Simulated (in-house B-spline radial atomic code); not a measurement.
Configurations of Pa III (Pa2+), with energies counted from [Rn] (5f5/2)2 (6d3/2)1. All numbers are computed (Dirac-Hartree-Fock, average of each configuration as written; Fermi nucleus of rms radius 5.69952 fm) with an all-electron radial atomic-structure program (B-spline basis), not measured. Energies include first-order Breit, QED and recoil terms.

Occupations are held fixed; configurations that lie above the ionisation limit could autoionise.

```tsv
configuration	E - E(ref) (eV)	highest orbital	its <r> (bohr)
[Rn] (5f7/2)2 9s1	13.184	9s1/2	11.29
[Rn] (5f5/2)2 (10p1/2)1	14.066	10p1/2	18.19
[Rn] (5f5/2)1 (6d3/2)1 10s1	15.159	10s1/2	16.39
[Rn] (5f5/2)1 (6d3/2)1 (10p1/2)1	15.551	10p1/2	17.99
[Rn] (5f5/2)1 (6d5/2)1 (6g9/2)1	16.301	6g9/2	14.54
[Xe] 4f14 (5d3/2)3 (5d5/2)6 (5f5/2)2 6s2 6p6 (6d5/2)1 (8g9/2)1	119.24	8g9/2	28.48
```

**Question.** Order these further configurations by energy, lowest first.
A. [Rn] (5f5/2)1 (6d3/2)1 (10g9/2)1
B. [Rn] (5f5/2)1 (5f7/2)1 (6d5/2)1
C. [Rn] (5f5/2)2 8s1
D. [Xe] 4f14 5d10 (5f7/2)2 6s2 (6p1/2)1 (6p3/2)4 (6d3/2)1 (8g9/2)1
E. [Rn] (5f7/2)2 (6d5/2)1

**Answer.** B (1.5092 eV), E (1.7441 eV), C (8.5138 eV), A (17.687 eV), D (45.835 eV).

**Question.** How far above the reference does [Rn] (5f5/2)2 (6d5/2)1 lie?

**Answer.** 0.81007 eV; its least bound orbital is 6d5/2 with <r> = 2.924 bohr.

Time and hardware: 13 timed runs behind this needed 2 to 7.1 s of wall time each (median 2.3 s), on one thread (processor not recorded).
